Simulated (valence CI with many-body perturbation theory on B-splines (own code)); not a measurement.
**Energy levels of Ds XLVI**

Level of theory: relativistic CI+MBPT: five valence electrons over a frozen Dirac-Fock core [Kr] 4d10 4f14, a basis of 9 s, 9 p, 8 d, 6 f, 3 g, 1 h functions for each j, with the one-electron correlation potential Σ1, the two-electron term Σ2, the three-electron term Σ3, Breit, model QED; selected CI, second order for the rest (own B-spline code, finite nucleus).

No measured spectrum was set against this ion. As an estimate, large intervals hold to a few tenths of a per cent, small ones and those within an open d or f shell to about a per cent. The list stops below the first excitations out of the core. The start configuration was taken from a lighter ion of the sequence.

Levels 1 to 9 of 9, with energies above the lowest level, (5s^2 5p1/2^2 5p3/2) J=3/2. "Leading %" is the weight of the configuration and term that name the level; weights of strongly mixed levels are sums over their largest components and can fall short. In the jj column 3d3/2^4 stands for four electrons in 3d with j = 3/2. Lifetimes count E1, E2, E3, M1 and M2 decay at the calculated energies, and are blank where another channel may lead or the interval is too uncertain; long ones can be off by a factor of two.

```tsv
No.	Configuration	Term	J	E (cm⁻¹)	Leading %	Lifetime	Second component	g	Leading jj
1	5s²5p³	²P°	3/2	0	49		27 % 5s²5p³ ²D°	1.339	5s^2 5p1/2^2 5p3/2 (100 %)
2	5s²5p²5d	²D	3/2	1315300	42	18.5 ps	33 % 5s²5p²5d ⁴F	0.789	5s^2 5p1/2^2 5d3/2 (100 %)
3	5s²5p²5d	²D	5/2	1687200	35	1.35 ps	19 % 5s²5p²5d ⁴D	1.200	5s^2 5p1/2^2 5d5/2 (99 %)
4	5s²5p³	⁴S°	3/2	1866500	55	8.78 ns	44 % 5s²5p³ ²D°	1.463	5s^2 5p1/2 5p3/2^2 (100 %)
5	5s²5p³	²D°	5/2	1900900	100	16.0 ns		1.195	5s^2 5p1/2 5p3/2^2 (100 %)
6	5s²5p³	²P°	1/2	1948900	100	11.0 ns		0.658	5s^2 5p1/2 5p3/2^2 (100 %)
7	5s5p⁴	⁴P	5/2	2739500	68	1.41 ps	30 % 5s5p⁴ ²D	1.468	5s 5p1/2^2 5p3/2^2 (97 %)
8	5s5p⁴	²S	1/2	2842700	63	592 fs	24 % 5s5p⁴ ⁴P	2.031	5s 5p1/2^2 5p3/2^2 (96 %)
9	5s5p⁴	²P	3/2	2849700	49	289 fs	33 % 5s5p⁴ ²D	1.187	5s 5p1/2^2 5p3/2^2 (94 %)
```

The ionisation energy to 5s²5p² ³P0 of the next ion comes out as 1843.8 eV. All 9 levels together are meant to be complete up to 2866200 cm⁻¹.

Cost: the run behind this needed 2.2 min on one thread of Arm Neoverse V1. The host was shared with other jobs.
